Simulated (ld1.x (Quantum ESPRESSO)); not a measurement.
The numbers below are computed, except where a source is named.
**Pseudopotentials across the periodic table**

Generated with ld1.x 7.5 (TM, RRKJ, ultrasoft, PAW), atompaw 4.2 or ONCVPSP 4.0.1. The cutoff is in Ry: for ld1.x and atompaw files where the sum of valence levels is converged to 10 mRy in a Bessel basis, for ONCV files where the hardest occupied wave has 1 mHa per electron of residual kinetic energy. The error is the largest all-electron minus pseudo excitation energy over each file’s own test configurations (ionisations up to +4, promotions, holes and added fractions of an electron), all of which were solved. The labels leave out finer settings (local radius, basis sizes, second energies), which also bear on the numbers. Spin-polarised tests are not counted. The rows are a selection from randomly drawn settings: files with unsolved tests, undetermined cutoffs or missed reference levels are left out.

| element | potential | cutoff (Ry) | largest error (meV) | bound ghosts |
| --- | --- | --- | --- | --- |
| S | PAW, PBE, scalar-relativistic, rc 1.40/1.70/1.50 (spd), local smoothed, core correction yes, reference 3s2 3p4 | 21 | -98 | none |
| K | TM, PBE, scalar-relativistic, rc 2.00/2.20/2.10/2.15 (spdf), local p, core correction yes, reference 3s2 3p6 3d0 4s0 4p0 | 25 | +317 | none |
| Ge | TM, PBE, scalar-relativistic, rc 1.40/1.90 (sp), local smoothed, core correction no, reference 4s2 4p0 | 35 | +121 | none |
| Nb | TM, PBE, fully relativistic, rc 2.35/3.45/2.00 (spd), local p, core correction no, reference 4d4 5s1 5p0 | 35 | -227 | none |
| Te | TM semilocal, PBE, scalar-relativistic, rc 1.70/1.95/1.60 (spd), local d, core correction yes, reference 5s2 5p4 | 30 | -228 | none |
| Hg | ultrasoft, PBE, fully relativistic, rc 2.25/2.50/1.90 (spd), local smoothed, core correction yes, reference 5d10 6s1 6p0 | 35 | -285 | none |
| Fr | TM, PBE, scalar-relativistic, rc 2.10/2.75/4.20/3.62 (spdf), local smoothed, core correction yes, reference 6s2 6p6 6d1 7s0 7p0 | 30 | -17 | none |
| Pu | PAW, PBE, scalar-relativistic, rc 2.30/2.60/2.55/1.75 (spdf), local smoothed, core correction yes, reference 5f6 6s2 6p6 6d0 7s2 7p0 | 45 | +32 | none |

Problem. Fill in the row for Tl: PAW, LDA (PZ), scalar-relativistic, rc 2.40/2.30/1.75 (spd), local smoothed, core correction yes, reference 5d10 6s2 6p1.

Solution. cutoff 40 Ry, largest error -25 meV, bound ghosts: none.

Cost: 9 timed runs behind this took 1.3 to 5.7 s of wall time each (median 1.8 s), on one thread (processor not recorded).
